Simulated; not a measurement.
Ba, configuration [Xe] 6s2 (the NIST ground configuration). Calculated with a radial shooting solver on a logarithmic mesh with Libxc functionals: non-relativistic Kohn-Sham, exchange-only LDA, spin-polarised, spherical densities, point nucleus; relativity is left out, which matters for an element this heavy.

Normalised radial functions P(r) = r R(r), r in bohr:

r,4d,5s,5p
0.001226,0.0000,0.0270,0.0005
0.001675,0.0000,0.0359,0.0009
0.002288,0.0000,0.0474,0.0016
0.003125,0.0001,0.0616,0.0030
0.00427,0.0002,0.0786,0.0054
0.005833,0.0005,0.0976,0.0097
0.007969,0.0012,0.1165,0.0170
0.01089,0.0028,0.1309,0.0292
0.01487,0.0068,0.1335,0.0486
0.02032,0.0156,0.1138,0.0774
0.02754,0.0341,0.0630,0.1149
0.03762,0.0728,-0.0256,0.1579
0.05139,0.1459,-0.1349,0.1892
0.07021,0.2692,-0.2151,0.1784
0.09592,0.4436,-0.1900,0.0914
0.131,0.6247,-0.0132,-0.0750
0.179,0.6941,0.2339,-0.2437
0.2446,0.4887,0.3185,-0.2600
0.3341,-0.0614,0.0562,-0.0234
0.4565,-0.7650,-0.3686,0.3203
0.6236,-1.2097,-0.4476,0.4074
0.852,-1.1319,0.0458,0.0426
1.164,-0.7007,0.6850,-0.5152
1.59,-0.2848,0.9029,-0.8218
2.172,-0.0709,0.6408,-0.7110
2.968,-0.0096,0.2716,-0.3918
4.054,-0.0006,0.0667,-0.1382
5.539,0.0000,0.0085,-0.0291
7.567,0.0000,0.0005,-0.0031
10.34,0.0000,0.0000,-0.0001
14.12,0.0000,0.0000,0.0000

4d: eigenvalue -91.847 eV, 1 radial node at r = 0.325 bohr, <r> = 0.797 bohr, 90 % of the charge inside 1.20 bohr. 5s: eigenvalue -30.247 eV, 4 radial nodes at r = 0.0348, 0.133, 0.348, 0.834 bohr, <r> = 1.71 bohr, 90 % of the charge inside 2.46 bohr. 5p: eigenvalue -17.823 eV, 3 radial nodes at r = 0.115, 0.341, 0.873 bohr, <r> = 1.95 bohr, 90 % of the charge inside 2.86 bohr.

Run time: the calculation behind this took 0.45 s of wall time on one thread (processor not recorded).
